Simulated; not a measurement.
Reactions of `FC(F)[SiH]1N=C1Cl`.

Calculated with an electronic-structure code (gas phase, PBE0-D4/def2-TZVP geometries, no zero-point term in ΔE). CBS: MP2 limit from def2 TZ/QZ plus the TZ coupled-cluster correction, frozen cores. This one scheme is used for every species, atoms too. DFT in def2-TZVPP. Open shells (•) are unrestricted, without spin–orbit coupling. Spin–orbit coupling would lower the free atoms: a little for C, Cl, F, Si. Each species was taken in one conformer, which may not be the lowest.

```
                                                              reaction  ωB97X-V (kJ/mol)  HF/CBS(def2) (kJ/mol)  CCSD(T)/CBS(def2) (kJ/mol)
         `FC(F)[SiH]1N=C1Cl` + NH₃ → `N[SiH]1N=C1Cl` + difluoromethane              -111                   -138                        -113
`FC(F)[SiH]1N=C1Cl` + difluoromethane → `FC(F)C(F)F` + `ClC1=N[SiH2]1`               -14                    -23                         -12
                       `FC(F)[SiH]1N=C1Cl` → `F[C]F` + `ClC1=N[SiH2]1`               235                    191                         231
         `FC(F)[SiH]1N=C1Cl` + H₂O → `O[SiH]1N=C1Cl` + difluoromethane              -148                   -178                        -146
          `FC(F)[SiH]1N=C1Cl` + H₂ → `ClC1=N[SiH2]1` + difluoromethane               -58                    -91                         -60
    `FC(F)[SiH]1N=C1Cl` + `OC(F)CF` → `FCC(F)OC(F)F` + `ClC1=N[SiH2]1`               -14                    -33                         -10
             `FC(F)[SiH]1N=C1Cl` → 2 C• + Cl• + 2 F• + 2 H• + N• + Si•              3369                   2146                        3332
```

Largest T1 diagnostic: 0.017, for `F[C]F`.

Wall times of runs on species here (2 to 12 atoms): PBE0-D4/def2-TZVPP single point (12 runs), 0.05 to 5.5 s each on 2 to 4 threads, plus one NVIDIA H100 GPU for one of the runs; PBE0-D4/def2-TZVP vibrational analysis (11 runs), 0.15 s to 3.6 min each on 2 to 4 threads. They ran on various AMD EPYC, Arm Neoverse and Intel Xeon processors (where recorded). Some hosts and some GPUs were shared with other jobs. The program was a development build.
